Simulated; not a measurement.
Values are calculated unless marked as measured or tabulated.
The berkelium ion Bk5+, 92 electrons, occupied as [Rn] 5f6. Code: a radial shooting solver on a logarithmic mesh with Libxc functionals. Model: Dirac Kohn-Sham, BLYP, spin-unpolarised, spherical densities, finite nucleus; open shells fill j = l - 1/2 first; Fermi nuclear charge, rms radius 5.82 fm (estimated from 0.836 A^(1/3) + 0.57 fm).

Unscreened Slater integrals over Kohn-Sham orbitals (cm^-1). Large and small components are both included. Empty in this configuration: 5f7/2.

integral          value
F0(5f5/2,5f5/2)  185960
F2(5f5/2,5f5/2)   93851
F4(5f5/2,5f5/2)   61772
F0(5f5/2,6p3/2)  141860
F2(5f5/2,6p3/2)   60975
G2(5f5/2,6p3/2)   35259
G4(5f5/2,6p3/2)   27060
F0(5f5/2,6p1/2)  156170
G2(5f5/2,6p1/2)   50395
F0(5f5/2,6s1/2)  165390
G3(5f5/2,6s1/2)   49969
F0(5f5/2,5f7/2)  184040
F2(5f5/2,5f7/2)   92849
F4(5f5/2,5f7/2)   61085
G2(5f5/2,5f7/2)   92712
G4(5f5/2,5f7/2)   61011
G6(5f5/2,5f7/2)   44960
F0(6p3/2,6p3/2)  123750
F2(6p3/2,6p3/2)   68253
F0(6p3/2,6p1/2)  131230
G2(6p3/2,6p1/2)   67208
F0(6p3/2,6s1/2)  135510
G1(6p3/2,6s1/2)   80119
F0(6p3/2,5f7/2)  141140
F2(6p3/2,5f7/2)   61558
G2(6p3/2,5f7/2)   36724
G4(6p3/2,5f7/2)   28002
F0(6p1/2,6p1/2)  141100
F0(6p1/2,6s1/2)  146930
G1(6p1/2,6s1/2)  101760
F0(6p1/2,5f7/2)  155170
G4(6p1/2,5f7/2)   38213
F0(6s1/2,6s1/2)  153820
F0(6s1/2,5f7/2)  164190
G3(6s1/2,5f7/2)   50957
F0(5f7/2,5f7/2)  182190
F2(5f7/2,5f7/2)   91932
F4(5f7/2,5f7/2)   60472
F6(5f7/2,5f7/2)   44555

The calculation behind this took 0.21 s (wall time) on one thread (processor not recorded).
